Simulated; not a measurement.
Nb(C5H4Me)2H2 (C₁₂H₁₆Nb) was relaxed with PBE-D4 (def2-SVP) in these states: charge -1 singlet, neutral doublet. The geometries follow in no particular order.

In the def2 sets Nb takes a core potential; there is no spin–orbit coupling.

A:

| atom | x (Å) | y (Å) | z (Å) |
| --- | --- | --- | --- |
| Nb1 | 0.007 | 0.033 | 0.095 |
| C2 | -1.210 | 1.927 | -0.868 |
| C3 | -1.067 | 2.498 | -2.249 |
| C4 | -2.173 | 0.963 | -0.458 |
| C5 | -2.052 | 0.730 | 0.956 |
| C6 | -0.982 | 1.592 | 1.428 |
| C7 | -0.454 | 2.326 | 0.290 |
| H8 | -0.012 | 2.760 | -2.462 |
| H9 | -1.684 | 3.420 | -2.372 |
| H10 | -1.387 | 1.767 | -3.018 |
| H11 | -2.868 | 0.449 | -1.133 |
| H12 | -2.707 | 0.096 | 1.564 |
| H13 | -0.684 | 1.731 | 2.474 |
| H14 | 0.305 | 3.118 | 0.307 |
| C15 | 1.169 | -2.107 | 0.355 |
| C16 | 0.857 | -3.406 | -0.330 |
| C17 | 2.129 | -1.147 | -0.068 |
| C18 | 2.203 | -0.081 | 0.893 |
| C19 | 1.257 | -0.406 | 1.947 |
| C20 | 0.608 | -1.660 | 1.604 |
| H21 | -0.204 | -3.689 | -0.180 |
| H22 | 1.496 | -4.234 | 0.060 |
| H23 | 1.025 | -3.329 | -1.423 |
| H24 | 2.691 | -1.200 | -1.008 |
| H25 | 2.907 | 0.759 | 0.872 |
| H26 | 1.122 | 0.151 | 2.882 |
| H27 | -0.099 | -2.229 | 2.219 |
| H28 | -0.892 | -1.213 | -0.844 |
| H29 | 0.698 | 0.378 | -1.533 |

B:

```xyz
29

Nb   -0.089    0.083   -0.075
C     0.443    1.536    1.800
C     0.754    1.126    3.210
C     1.402    1.781    0.761
C     0.722    2.302   -0.384
C    -0.673    2.375   -0.063
C    -0.844    1.900    1.280
H    -0.099    0.595    3.674
H     0.979    2.020    3.830
H     1.632    0.454    3.248
H     2.482    1.617    0.847
H     1.188    2.596   -1.333
H    -1.468    2.747   -0.720
H    -1.790    1.847    1.834
C    -0.063   -1.886   -1.497
C     1.091   -2.814   -1.740
C    -1.094   -2.061   -0.515
C    -2.089   -1.050   -0.703
C    -1.672   -0.232   -1.803
C    -0.424   -0.745   -2.289
H     1.937   -2.290   -2.222
H     0.780   -3.648   -2.406
H     1.458   -3.253   -0.793
H    -1.121   -2.857    0.237
H    -3.006   -0.929   -0.114
H    -2.220    0.625   -2.213
H     0.152   -0.355   -3.138
H     1.551   -0.571   -0.084
H     0.082   -0.915    1.373
```

Q: Judge from the bond lengths which geometry belongs to which state (an estimate).

A: A is the charge -1 singlet (Nb1–C6 2.277 Å, Nb1–C19 2.277 Å, Nb1–C5 2.338 Å); B is the neutral doublet (Nb1–C6 2.365 Å, Nb1–C19 2.364 Å, Nb1–C5 2.382 Å).

At PBE-D4/def2-SVP the highest occupied level of the relaxed charge -1 singlet lies above zero (up to 1.47 eV). By energy differences its removal costs 0.55 eV (each at its own geometry, to the charge 0 doublet, at PBE0-D4/def2-TZVP), and other spins of that charge weren't run.

Run times: of two timed runs behind this (PBE-D4/def2-SVP relaxation; inputs of 29 atoms), the shorter needed 16 s of wall time and the longer 85 s, on one NVIDIA H100 GPU, with 2 threads of AMD EPYC 7R13. Launch command: `dft run in.yaml --threads 2 --pin off --events-out ev --progress --plain --max-ram 22528MiB --backend cuda --devices 0, --max-vram 18GiB`. The hosts and some GPUs were shared, so the times are rough. The program was a development build.
